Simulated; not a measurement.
Trial structure: [H9Si4]+, multiplicity 1.

```xyz
13

Si     2.4851     1.5636    -0.1667
Si     1.2348    -0.4668    -0.1901
Si    -0.7492    -1.3756     0.6266
Si    -2.6603    -0.1810    -0.0982
H      3.8032     1.3194    -0.7265
H      2.5243     2.0195     1.1552
H      1.7176     2.4313    -1.0864
H      1.9323    -1.3529    -1.0731
H     -0.6805    -2.7679     0.2483
H     -0.5286    -1.3397     2.0633
H     -3.8276    -0.4262     0.7533
H     -2.2997     1.2141    -0.0371
H     -2.9513    -0.6378    -1.4686
```
Charge +1, spin multiplicity 1.

Method: PBE0/def2-TZVP, unrestricted as run.

After 40 energy evaluations the energy has fallen by 21.7 kcal/mol and it rearranges. Against the intended bonding: Newly counted as bonds: Si2–H12 (3.92 → 1.68 Å). The end point (C1): minimum.

Final geometry:
Bonds (Å): Si1–Si2 2.362, Si1–H5 1.480, Si1–H6 1.480, Si1–H7 1.479, Si2–Si3 2.334, Si2–H8 1.484, Si2–H12 1.681, Si3–Si4 2.316, Si3–H9 1.475, Si3–H10 1.475, Si4–H11 1.478, Si4–H12 1.675, Si4–H13 1.477; angles (°): Si2–Si1–H5 104.1, Si2–Si1–H6 105.4, Si2–Si1–H7 107.0, H5–Si1–H6 112.8, H5–Si1–H7 113.5, H6–Si1–H7 113.2, Si1–Si2–Si3 125.9, Si1–Si2–H8 120.6, Si1–Si2–H12 98.1, Si3–Si2–H8 111.4, Si3–Si2–H12 91.8, H8–Si2–H12 93.7, Si2–Si3–Si4 70.0, Si2–Si3–H9 114.7, Si2–Si3–H10 115.2, Si4–Si3–H9 114.9, Si4–Si3–H10 113.7, H9–Si3–H10 118.8, Si3–Si4–H11 120.1, Si3–Si4–H12 92.6, Si3–Si4–H13 121.2, H11–Si4–H12 94.6, H11–Si4–H13 116.8, H12–Si4–H13 96.7, Si2–H12–Si4 105.3.

No other multiplicity that converged ends lower. At the end point <S²> = 0.00. On the way the run lingered on a plateau 13.7 kcal/mol above its end. Bonds are judged by distance (1.2 times the sum of covalent radii, 1.32 for bridging hydrogen, 1.5 where pieces are held stiffly; atoms across a flat four-ring of two O, N, S or halogen bridges, and doubly bridged s-block atoms, are not joined).
